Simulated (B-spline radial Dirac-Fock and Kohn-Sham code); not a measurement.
Atomic SCF run for Ac⁴⁺

ΔSCF core binding energies without Breit or QED terms, calculated with an atomic code on a B-spline grid. Keys: rel is the Hamiltonian (dirac, or spin-free x2c and nr, where L3 and M5 stand for the whole 2p and 3d shells), method is hf or an exchange,correlation pair (spin-unpolarised, also for the hole states), nuc the nuclear model, radius_factor scales its radius, rmax is the box in bohr, h the logarithmic mesh step, order the B-spline order, points the quadrature points per cell, c_factor scales the speed of light, and damp, ndamp, maxit and tol steer the iteration. The run stops when the commutator error falls below 10·tol·max(1, Z/10), or the numerical noise floor, and the energy has settled to about 1e-8 Ha; the virial ratio is −V/T.

Input (task.json):

```json
{"items": [{"Z": 89, "q": 4, "cfg": [[1, 0, 2], [2, 0, 2], [2, 1, 6], [3, 0, 2], [3, 1, 6], [3, 2, 10], [4, 0, 2], [4, 1, 6], [4, 2, 10], [4, 3, 14], [5, 0, 2], [5, 1, 6], [5, 2, 10], [6, 0, 2], [6, 1, 5]], "A": 227, "rrms": 5.6697, "do": "settings", "holes": ["K", "L3", "M5"],
  "settings": [{"rel": "dirac", "method": "hf", "nuc": "fermi", "radius_factor": 2.0, "rmax": 45.0, "h": 0.3, "order": 8, "points": 10, "c_factor": 1.0, "maxit": 60, "damp": 0.5, "ndamp": 3, "tol": 1e-08}]}]}
```

Command: `python xray2_run.py task.json out`

Ground-state iterations:

```
iter   energy (Ha)        error
   1   -25732.47697133  3.13e+00
   2   -25736.41737186  1.52e-01
   3   -25736.60582042  5.51e-02
   4   -25736.62989094  2.48e-02
   5   -25736.63388219  5.35e-03
   6   -25736.63411338  7.91e-04
   7   -25736.63411758  3.15e-04
   8   -25736.63411838  2.10e-05
   9   -25736.63411839  6.78e-07
```

The ground state converged in 9 iterations, with total energy -25736.63412 Ha, virial ratio 1.83518 and highest orbital energy -55.63 eV. ΔSCF binding energies: K (1s) 107208.1 eV, L3 (2p3/2) 15968.3 eV, M5 (3d5/2) 3270.9 eV.
